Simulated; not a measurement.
CaF2 (SMILES [F][Ca][F]), singlet, geometry from GFN2-xTB (such geometries of metal compounds can be far from the true shape).

Here is a job for the program.
Input:
```yaml
crystal:
  periodic: [false, false, false]
  atoms:
    - {symbol: Ca, position_ang: [0.48463727, -0.07969732, -0.18176975]}
    - {symbol: F, position_ang: [-0.72534756, 1.23563849, -0.79918929]}
    - {symbol: F, position_ang: [-0.35162414, -1.05853334, 1.20312207]}
basis:
  gaussian:
    orbitals: def2-SVP
hamiltonian:
  xc: hse06
```

Task: Predict the number of basis functions from the program with HSE06/def2-SVP.

Result: 52

Task: Give the total energy at the level HSE06/def2-SVP.

Result: -876.785036 Ha
